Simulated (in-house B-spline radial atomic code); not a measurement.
RPA and G0W0 on r2SCAN0: Ds5+

Configuration [Rn] 5f14 6d5, highest spin, mean-field start r2SCAN0. Computed with a B-spline radial code for spherical atoms: all electrons, scalar-relativistic (spin-free one-electron X2C), finite nucleus, each spin shell either full or empty, empty states to l = 9 with an (l + 1/2)⁻⁴ tail; G0W0 by contour deformation at full frequency.

Without the two-electron picture change, the correlation of inner shells comes somewhat too large for so heavy an element.

Command:
```bash
python run_gw.py task.json out
```
Settings (radii: box in bohr, nucleus in fm):
```
Z                        110
electrons                105
configuration            [Rn] 5f14 6d5
hamiltonian              x2c
method                   r2scan0
lmax                     9
rms_radius               6.05221
spin_polarised           True
box_radius               10.43
intervals                66
```

Time taken, with all properties: 6.2 s on 1 thread of AMD EPYC 9R45 96-Core Processor (Zen 5), on a shared host.

Energies (hartree):

| term | value |
| --- | --- |
| mean-field total | -44768.13572 |
| Hartree-Fock functional on these orbitals | -44756.76832 |
| direct second order | -11.327 |
| second-order exchange | 2.7407 |
| SOSEX correction | 2.6156 |

Q: What is the RPA correlation energy, and what remains with SOSEX?

A: RPA gives -10.112 hartree (-2.62 eV per electron); RPA + SOSEX gives -7.4963, and the second-order doubles -8.5866 hartree (no singles). RPA lacks exchange-type terms and so overcorrelates at short range.

Quasi-particle levels (eV):

```tsv
level	occupied	mean field	Σx - vxc	Σc	QP weight	G0W0
6d up	yes	-64.94	-4.34	?	?	?
6p down	yes	-115.49	-5.68	-0.20	0.909	-121.36
5f down	yes	-120.93	-9.72	2.62	0.922	-128.02
7s up	no	-56.31	5.13	-1.95	0.970	-53.13
```

G0W0 = mean field + (Σx - vxc) + Σc, with Σc (partial-wave tail included) taken at the quasi-particle energy. Only the outer levels were computed. Levels of low weight are left out.

Q: Where does G0W0 put 6d up?

A: At -69.79 eV, with Σc = -0.51 eV and a quasi-particle weight of 0.927. The tabulated removal energy is 65 ± 2 eV (NIST, tabulated theory); the calculation leaves out spin-orbit coupling, Breit and QED terms, and what these don't explain is the method's own error.
